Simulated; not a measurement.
Ionisation ladder of lead, from Pb66+ to Pb81+. Each ion is in the ground configuration listed by NIST, and IE = E(next ion) - E(this ion), with E = 0 for the bare nucleus. All-electron calculation, scalar-relativistic Kohn-Sham, r2SCAN, spin-polarised, spherical densities, finite nucleus; open shells are filled with parallel spins first (spin-orbit coupling, left out, can overturn this in heavy ions); meta-GGA in the generalised Kohn-Sham scheme; Fermi nuclear charge, rms radius 5.5012 fm. Program: a radial shooting solver on a logarithmic mesh with Libxc functionals.

species  configuration  E (hartree)  IE, Delta-SCF (eV)  -e(HOMO) (eV)     HOMO  <r> HOMO (bohr)  IE, NIST (eV)    kind  error (eV)
Pb66+     [Ne] 3s2 3p4  -15758.7366              7799.5         7739.8  3p down            0.162           7650  theory      +149.5
Pb67+     [Ne] 3s2 3p3  -15472.1088              7986.2         7921.9    3p up            0.161           7790  theory      +196.2
Pb68+     [Ne] 3s2 3p2  -15178.6210              8121.8         8058.0    3p up            0.160           8520  theory      -398.2
Pb69+     [Ne] 3s2 3p1  -14880.1485              8254.3         8192.4    3p up            0.160           8680  theory      -425.7
Pb70+         [Ne] 3s2  -14576.8095              9017.6         8969.0       3s            0.161           9000  theory       +17.6
Pb71+         [Ne] 3s1  -14245.4174              9169.8         9120.6    3s up            0.160           9150  theory       +19.8
Pb72+             [Ne]  -13908.4327               20259          20086       2p           0.0603          19590  theory      +668.9
Pb73+     [He] 2s2 2p5  -13163.9321               20621          20450  2p down           0.0600          19970  theory      +650.5
Pb74+     [He] 2s2 2p4  -12406.1414               20972          20807  2p down           0.0597          20380  theory      +591.7
Pb75+     [He] 2s2 2p3  -11635.4459               21493          21313    2p up           0.0592          20750  theory      +743.4
Pb76+     [He] 2s2 2p2  -10845.5791               21865          21687    2p up           0.0589          23460  theory     -1595.1
Pb77+     [He] 2s2 2p1  -10042.0605               22226          22054    2p up           0.0586          23940  theory     -1714.4
Pb78+         [He] 2s2   -9225.2858               24607          24485       2s           0.0650          24550  theory       +57.1
Pb79+         [He] 2s1   -8320.9900               24991          24866    2s up           0.0648        24938.2  theory       +52.5
Pb80+             [He]   -7402.6005               99903          99370       1s           0.0160        99491.8  theory      +411.4
Pb81+              1s1   -3731.2249              101532         100994    1s up           0.0159       101336.7  theory      +195.1

Reference values: NIST Atomic Spectra Database (exp. = measured, semi-emp. = semi-empirical, theory = theoretical value adopted there). The ionisation energy per charge of the ion left behind rises most, in proportion, at Pb80+ ([He]), from 312.38 to 1233.4 eV. Open shells are spherical and high-spin; term and fine-structure splittings are not resolved. Spin-orbit splitting is averaged out at the scalar-relativistic level.

Timing: 16 timed runs behind this took 0.03 to 0.09 s of wall time each (median 0.06 s), on one thread (processor not recorded).
